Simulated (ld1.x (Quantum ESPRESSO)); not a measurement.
# Configuration tests for Pt (Z = 78) (TM)

- Element: platinum (Pt)
- Generator: ld1.x (Quantum ESPRESSO) 7.5
- Type: norm-conserving Troullier–Martins (Kleinman–Bylander form)
- Functional: PBE
- Relativity: scalar-relativistic
- Frozen core: [Kr] 4d10 4f14
- Valence charge: 18
- Reference configuration: 5s2 5p6 5d9 6s1 6p0
- Partial waves: 5p (bound): rc 1.65 bohr; 5d (bound): rc 1.50 bohr; 5s (bound): rc 1.05 bohr
- Local potential: the s channel
- Core correction: a·sin(br)/r model core, default radius (core density twice the valence density)

Occupied shells without a wave of their own: 6s. They enter only through the test configuration that unscreens the potential, and ld1.x also counts them in the model core charge.

Energies are relative to the spin-unpolarised reference configuration 5s2 5p6 5d9 6s1 6p0; without spin polarisation the order of configurations can differ from experiment.

ld1.x takes every shell without a wave as core, so the model core holds the 6s electrons as well and exchange and correlation see them twice. This cancels in the reference configuration, but the file is broken for other ones, and its errors say nothing about a proper core correction.

| valence configuration | charge | ΔE all-electron (eV) | error AE − PS (meV) |
| --- | --- | --- | --- |
| 5s2 5p6 5d9 6s0 6p0 | +1 | 9.194 | -226 |
| 5s2 5p6 5d8 6s0 6p0 | +2 | 29.160 | -392 |
| 5s2 5p6 5d7 6s0 6p0 | +3 | 61.376 | -603 |
| 5s1 5p6 5d9 6s1 6p0 | +1 | 108.490 | -173 |
| 5s2 5p6 5d9 6s0 6p1 | 0 | 5.049 | -128 |
| 5s2 5p6 5d8 6s1 6p0 | +1 | 11.167 | -31 |
| 5s2 5p6 5d9 6s0.5 6p0 | +0.5 | 3.694 | -90 |

The calculation behind this needed 2.5 s (wall time) on one thread (processor not recorded).
